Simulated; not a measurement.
A geometry optimisation was started from the structure below. Al2(mu-H)2H4 (intended: two bridging and four terminal hydrogens), every atom displaced at random, sigma 0.30 A.

```xyz
8

Al     1.0965     0.2885     0.2082
Al    -1.2878    -0.5383    -0.2623
H     -0.7156     0.8975     0.2648
H      2.8377    -0.0657     1.5784
H      1.9898     0.3691    -1.4435
H      0.0505    -0.8808     0.2114
H     -1.9500    -0.1612     0.9676
H     -2.0212     0.0910    -1.5246
```
Charge 0, spin multiplicity 1.

Method: PBE/def2-TZVP, restricted.

After 10 energy evaluations the energy has fallen by 383.9 kJ/mol and it returns to the intended doubly bridged structure. Bonds stretched by the displacement shorten again: Al1–H3 (1.91 → 1.75 Å), Al1–H4 (2.24 → 1.59 Å), Al1–H5 (1.88 → 1.59 Å). The end point (D2h): minimum.

Final geometry:
Bonds (Å): Al1–Al2 2.617, Al1–H3 1.751, Al1–H4 1.587, Al1–H5 1.587, Al1–H6 1.751, Al2–H3 1.751, Al2–H6 1.751, Al2–H7 1.587, Al2–H8 1.587; angles (°): Al2–Al1–H3 41.7, Al2–Al1–H4 116.0, Al2–Al1–H5 115.8, Al2–Al1–H6 41.7, H3–Al1–H4 109.0, H3–Al1–H5 109.0, H3–Al1–H6 83.3, H4–Al1–H5 128.3, H4–Al1–H6 109.0, H5–Al1–H6 109.0, Al1–Al2–H3 41.7, Al1–Al2–H6 41.7, Al1–Al2–H7 116.0, Al1–Al2–H8 115.8, H3–Al2–H6 83.3, H3–Al2–H7 109.0, H3–Al2–H8 109.0, H6–Al2–H7 109.0, H6–Al2–H8 109.0, H7–Al2–H8 128.3, Al1–H3–Al2 96.7, Al1–H6–Al2 96.7.

Bonds are judged by distance (1.2 times the sum of covalent radii, 1.32 for bridging hydrogen, 1.5 where pieces are held stiffly; atoms across a flat four-ring of two O, N, S or halogen bridges, and doubly bridged s-block atoms, are not joined).
